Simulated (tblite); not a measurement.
Compound: C₆H₁₀BNO.
SMILES with atom numbers: `[CH:1]#[C:2][B@@-:3]([OH:4])([C:5]#[C:6][CH3:7])[NH2+:8][CH3:9]` (hydrogens: H10 on C1; H11 on O4; H12, H13, H14 on C7; H15, H16 on N8; H17, H18, H19 on C9)
Bond orders are those of one Lewis drawing.

Computed with GFN2-xTB (tblite), gas phase: L-BFGS steps from a force-field or distance-geometry start until the largest atomic force falls under 0.01 eV/Å.

Step 91: E = -708.9090 eV
```
atom  x, y, z in Å  |  force x, y, z in eV/Å
C1     -0.6312    1.3471    3.1172    0.005  -0.018  -0.040
C2     -0.6718    1.0551    1.9523   -0.078   0.042   0.060
B3     -0.6971    0.7639    0.4171   -0.010   0.012   0.043
O4     -1.5112    1.6518   -0.3680    0.288   0.243  -0.319
C5      0.7194    0.4339   -0.1310    0.024  -0.050  -0.012
C6      1.8173    0.2093   -0.5691    0.014   0.049  -0.019
C7      3.1415   -0.0373   -1.1068    0.026   0.004  -0.017
N8     -1.5987   -0.7247    0.3401    0.004  -0.008  -0.021
C9     -1.4287   -1.4660   -0.9042    0.023   0.019  -0.018
H10    -0.5877    1.5966    4.1392   -0.001  -0.012  -0.007
H11    -1.0046    2.0760   -1.0696   -0.277  -0.262   0.331
H12     3.1381   -0.9281   -1.7372   -0.006  -0.002   0.005
H13     3.8625   -0.1801   -0.3008   -0.028  -0.001   0.008
H14     3.4562    0.8157   -1.7096    0.020  -0.009  -0.006
H15    -1.3373   -1.2815    1.1492    0.006   0.005  -0.019
H16    -2.5577   -0.4046    0.4522    0.041   0.010  -0.011
H17    -1.7119   -0.8205   -1.7358    0.027  -0.034   0.053
H18    -0.3733   -1.7223   -1.0080   -0.082   0.003  -0.031
H19    -2.0334   -2.3752   -0.9346    0.003   0.007   0.020
```

Step 92: E = -708.9107 eV
```
atom  x, y, z in Å  |  force x, y, z in eV/Å
C1     -0.6317    1.3598    3.1065    0.008  -0.011  -0.007
C2     -0.6756    1.0571    1.9449   -0.050   0.023   0.022
B3     -0.6990    0.7493    0.4118   -0.002   0.002   0.019
O4     -1.5212    1.6257   -0.3833    0.055   0.069  -0.027
C5      0.7215    0.4264   -0.1351    0.007  -0.024   0.000
C6      1.8216    0.2126   -0.5727    0.020   0.028  -0.017
C7      3.1499   -0.0364   -1.1000    0.015   0.003  -0.011
N8     -1.5868   -0.7333    0.3430    0.012   0.002  -0.009
C9     -1.4430   -1.4631   -0.9110    0.004   0.006  -0.011
H10    -0.5853    1.6178    4.1262   -0.006  -0.006   0.002
H11    -1.0109    2.1016   -1.0345   -0.049  -0.084   0.030
H12     3.1506   -0.9293   -1.7275   -0.008  -0.001   0.003
H13     3.8618   -0.1788   -0.2862   -0.016   0.000   0.008
H14     3.4729    0.8136   -1.7021    0.014  -0.002  -0.007
H15    -1.3072   -1.2968    1.1407    0.010  -0.005   0.001
H16    -2.5439   -0.4180    0.4765    0.009   0.016  -0.004
H17    -1.7421   -0.8087   -1.7283    0.008  -0.012   0.019
H18    -0.3923   -1.7194   -1.0411   -0.028  -0.007  -0.024
H19    -2.0491   -2.3711   -0.9354   -0.004   0.001   0.011
```

Step 93: E = -708.9112 eV
```
atom  x, y, z in Å  |  force x, y, z in eV/Å
C1     -0.6313    1.3570    3.1092    0.004  -0.010  -0.011
C2     -0.6756    1.0568    1.9469   -0.051   0.023   0.027
B3     -0.6980    0.7529    0.4133   -0.003   0.004   0.021
O4     -1.5179    1.6323   -0.3791    0.064   0.079  -0.040
C5      0.7216    0.4278   -0.1335    0.011  -0.029  -0.002
C6      1.8213    0.2119   -0.5713    0.013   0.035  -0.015
C7      3.1485   -0.0364   -1.1015    0.016   0.003  -0.013
N8     -1.5896   -0.7315    0.3419    0.017   0.002  -0.013
C9     -1.4404   -1.4641   -0.9098    0.004   0.009  -0.013
H10    -0.5863    1.6137    4.1293   -0.004  -0.008   0.001
H11    -1.0102    2.0949   -1.0426   -0.059  -0.094   0.044
H12     3.1477   -0.9287   -1.7296   -0.006  -0.003   0.002
H13     3.8628   -0.1791   -0.2899   -0.016  -0.001   0.011
H14     3.4692    0.8143   -1.7038    0.016  -0.002  -0.007
H15    -1.3138   -1.2932    1.1420    0.011  -0.007   0.003
H16    -2.5467   -0.4147    0.4710    0.009   0.017  -0.006
H17    -1.7364   -0.8120   -1.7301    0.010  -0.016   0.022
H18    -0.3888   -1.7202   -1.0350   -0.034  -0.006  -0.023
H19    -2.0460   -2.3726   -0.9349   -0.002   0.004   0.013
```

Q: Estimate the geometry and energy of step 94. (The exact step hangs on the optimiser's Hessian estimate; all steps are aligned on step 93, rigid shifts and turns removed.)

A: E = -708.8859 eV, largest force 1.537 eV/Å
```
atom  x, y, z in Å  |  force x, y, z in eV/Å
C1     -0.6265    1.3175    3.1440   -0.048  -0.015  -0.141
C2     -0.6767    1.0570    1.9709   -0.057   0.057   0.169
B3     -0.6864    0.8029    0.4323   -0.008   0.032   0.083
O4     -1.4749    1.7210   -0.3252    0.790   0.431  -1.246
C5      0.7219    0.4464   -0.1161    0.061  -0.078  -0.026
C6      1.8161    0.2052   -0.5562   -0.065   0.102  -0.003
C7      3.1288   -0.0371   -1.1217    0.021   0.004  -0.021
N8     -1.6233   -0.7057    0.3288    0.027  -0.061  -0.050
C9     -1.4039   -1.4767   -0.8923    0.041   0.072  -0.025
H10    -0.6001    1.5535    4.1702    0.023  -0.034  -0.024
H11    -1.0068    2.0039   -1.1517   -0.767  -0.472   1.244
H12     3.1092   -0.9232   -1.7572    0.011  -0.026  -0.009
H13     3.8711   -0.1829   -0.3363   -0.036  -0.001   0.019
H14     3.4238    0.8207   -1.7274    0.038  -0.009  -0.010
H15    -1.3957   -1.2447    1.1609   -0.002   0.020  -0.067
H16    -2.5834   -0.3738    0.4026    0.099  -0.023  -0.046
H17    -1.6529   -0.8509   -1.7530    0.043  -0.079   0.122
H18    -0.3419   -1.7363   -0.9497   -0.199   0.036  -0.008
H19    -2.0082   -2.3877   -0.9301    0.027   0.042   0.038
```

The energy changes by +0.0252 eV. The first-order estimate −F·Δx gives -0.0073 eV and the mean of the old and new forces, exact on a quadratic surface, +0.0473 eV. The step makes an angle of 83° with the force vector and moves no atom by more than 0.142 Å. The energy falls at the start of this step and ends higher, so the step passed the lowest point of its straight line.

The cost below is that of the whole relaxation. Hardware: an Arm Neoverse N1 with one thread (shared host). Cost: 2.1 s.
